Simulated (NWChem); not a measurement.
```tsv
	SMILES	formula	geometry optimised at
A	FBC	CH4BF	PBE0/def2-SVP
B	CBCl	CH4BCl	PBE0/def2-SVP
C	BrBC	CH4BBr	PBE0/def2-SVP
D	CBI	CH4BI	PBE0/def2-SVP
```

Q: Rank by vertical ionisation energy (ΔSCF), lowest first, as NWChem gives it at CAM-B3LYP/def2-SVP; def2 core potentials past Kr.

A: D (9.69 eV), C (10.48 eV), B (10.97 eV), A (11.72 eV)
